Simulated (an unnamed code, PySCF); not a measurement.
Caution: the highest occupied level lies above zero, so the state may not be bound. This triplet lies 0.06 eV above the relaxed singlet at the level B3LYP/aug-cc-pVTZ // B3LYP-D3(BJ)/def2-TZVPD (unnamed code); other levels give the other order.

C2HBCl, SMILES `C#C[B-]Cl` (triplet; the order of the spin states depends on the level) (charge -1, multiplicity 3)

These are PBE-D3(BJ)/def2-TZVPD // B3LYP-D3(BJ)/def2-TZVPD in PySCF 2.14.0 values and carry that method's errors.

```yaml
highest_occupied_spin_orbital: 1.47 eV
total_energy: -561.5256 Ha
cost: roughly 4 core-minutes
```

```xyz
5

C     -1.3655    -0.0418     0.4111
C     -0.1348    -0.1446     0.1738
B      1.2920    -0.3061     0.0695
Cl     2.5529     0.7553    -0.6974
H     -2.3446    -0.2628     0.0259
```
Charge -1, spin multiplicity 3.
